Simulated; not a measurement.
The numbers below are computed, except where a source is named.
Species: Pm. Configuration: [Xe] 4f5 6s2. Level of theory: Dirac Kohn-Sham, OLYP, spin-unpolarised, spherical densities, point nucleus; open shells are shared between the two j in proportion to 2j + 1 (a radial shooting solver on a logarithmic mesh with Libxc functionals).

Radial electron density D(r) = 4 pi r^2 rho(r):

```
   r/bohr * D(r) (the largest magnitude, 106, reaches the edge; | marks zero)
 0.002439 |      *
 0.003332 |           *
 0.004552 |                *
 0.006219 |                        *
 0.008428 |                                *
  0.01151 |                                       *
  0.01573 |                                          *
  0.02149 |                                        *
  0.02936 |                                     *
  0.04011 |                                       *
  0.05479 |                                                 *
  0.07426 |                                                      *
   0.1014 |                                              *
   0.1386 |                                        *
   0.1893 |                                               *
   0.2587 |                                      *
   0.3534 |                    *
   0.4828 |                    *
   0.6543 |                   *
   0.8939 |         *
    1.221 |     *
    1.668 |   *
    2.279 |*
    3.114 *
    4.254 *
    5.765 *
    7.876 *
    10.76 *
     14.7 *
```

D(r) has 4 maxima, at r = 0.0162, 0.0713, 0.200, 0.553 bohr, and minima at 0.0313, 0.132, 0.402 bohr, inside which lie 2.02, 11.21, 29.23 electrons.

The run behind this took 0.27 s (wall time) on one thread (processor not recorded).
